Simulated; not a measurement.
Program: an electronic-structure code.

The input (input.yaml):

```yaml
crystal:
  lattice:
    - [6.62, 0.0, 0.0]
    - [4.965, 8.599632, 0.0]
    - [0.0, 0.0, 16.27614]
  atoms:
    - { symbol: Sc, position: [0.0, 0.0, 0.0614396] }
    - { symbol: Sc, position: [0.5, 0.0, 0.0614396] }
    - { symbol: Sc, position: [0.0, 0.3333333, 0.0614396] }
    - { symbol: Sc, position: [0.5, 0.3333333, 0.0614396] }
    - { symbol: Sc, position: [0.0, 0.6666667, 0.0614396] }
    - { symbol: Sc, position: [0.5, 0.6666667, 0.0614396] }
    - { symbol: Sc, position: [-0.16530215, 0.2203319, 0.21358613] }
    - { symbol: Sc, position: [0.33325008, 0.22237588, 0.20878703] }
    - { symbol: Sc, position: [-0.16708527, 0.55668103, 0.21479667] }
    - { symbol: Sc, position: [0.33293792, 0.5553586, 0.21369345] }
    - { symbol: Sc, position: [-0.16404355, 0.88847626, 0.21484155] }
    - { symbol: Sc, position: [0.32993394, 0.89034227, 0.21395917] }
    - { symbol: Sc, position: [0.0001837, -5.073e-05, 0.36982639] }
    - { symbol: Sc, position: [0.49985737, 0.00031874, 0.36551065] }
    - { symbol: Sc, position: [0.00370109, 0.33186841, 0.3655222] }
    - { symbol: Sc, position: [0.49830404, 0.33252376, 0.36483919] }
    - { symbol: Sc, position: [0.0035653, 0.66471889, 0.3688952] }
    - { symbol: Sc, position: [0.49676138, 0.6682613, 0.36647627] }
    - { symbol: Pt, position: [0.33494589, 0.22175947, 0.47151505] }
basis:
  ecutwfc: 420.0
kpoints:
  mp_grid: { grid: [3, 2, 1] }
hamiltonian:
  xc: pbe
  dispersion: d3bj
scf:
  occupations: { method: fermi_dirac, width: 0.05 }
  lower_state_search: "off"
  max_iter: 87
neb:
  images: 3
  f_tol: 0.05
  max_iterations: 8
  order_check: false
  constraints: [{ sites: [0, 1, 2, 3, 4, 5] }]
  final_atoms:
    - { symbol: Sc, position: [0.0, 0.0, 0.0614396] }
    - { symbol: Sc, position: [0.5, 0.0, 0.0614396] }
    - { symbol: Sc, position: [0.0, 0.3333333, 0.0614396] }
    - { symbol: Sc, position: [0.5, 0.3333333, 0.0614396] }
    - { symbol: Sc, position: [0.0, 0.6666667, 0.0614396] }
    - { symbol: Sc, position: [0.5, 0.6666667, 0.0614396] }
    - { symbol: Sc, position: [-0.16706207, 0.22202526, 0.21369345] }
    - { symbol: Sc, position: [0.33291474, 0.22334769, 0.21479667] }
    - { symbol: Sc, position: [-0.17006605, 0.55700893, 0.21395917] }
    - { symbol: Sc, position: [0.33595646, 0.55514292, 0.21484155] }
    - { symbol: Sc, position: [-0.16674991, 0.88904254, 0.20878703] }
    - { symbol: Sc, position: [0.33469786, 0.88699856, 0.21358613] }
    - { symbol: Sc, position: [-0.00169595, -0.00080958, 0.36483919] }
    - { symbol: Sc, position: [0.5037011, -0.00146493, 0.3655222] }
    - { symbol: Sc, position: [-0.00323861, 0.33492796, 0.36647627] }
    - { symbol: Sc, position: [0.50356531, 0.33138555, 0.3688952] }
    - { symbol: Sc, position: [-0.00014262, 0.6669854, 0.36551065] }
    - { symbol: Sc, position: [0.50018371, 0.66661593, 0.36982639] }
    - { symbol: Pt, position: [0.8349459, -0.11157387, 0.47151505] }
  n_images: 5
```

Run as:

```bash
$ dft run input.yaml --threads 4 --pin off --max-ram 10240MiB --backend cpu --events-out ev --progress --plain --runs-dir out
```

Question: What happens when this is run?

Answer: The input was rejected before any iteration.

```
Error: YAML parse error: error: line 63 column 3: unknown field `n_images`, expected one of images, spring, climbing, order_check, relax_end_points, f_tol, exx_force_gate, max_iterations, max_displacement, density_extrapolation, optimiser, initial_path, freeze_fraction, magnetization_jump, magnetization_bend, levels_near_fermi, parallel_images, constraints, final_atoms
  --> <input>:63:3
   |
61 |     - { symbol: Sc, position: [0.50018371, 0.66661593, 0.36982639] …
62 |     - { symbol: Pt, position: [0.8349459, -0.11157387, 0.47151505] …
63 |   n_images: 5
   |   ^ unknown field `n_images`, expected one of images, spring, climbing, order_check, relax_end_points, f_tol, exx_force_gate, max_iterations, max_displacement, density_extrapolation, optimiser, initial_path, freeze_fraction, magnetization_jump, magnetization_bend, levels_near_fermi, parallel_images, constraints, final_atoms
64 | checkpoint: { write: ck, compress: false, write_wavefunctions: fals…
```

Cost: the PBE-D3(BJ) path search behind this (19 atoms in its input) lasted 0.03 s of wall time on 4 threads of AMD EPYC 9R14 (Zen 4). The host was shared with other jobs. The program was a development build.
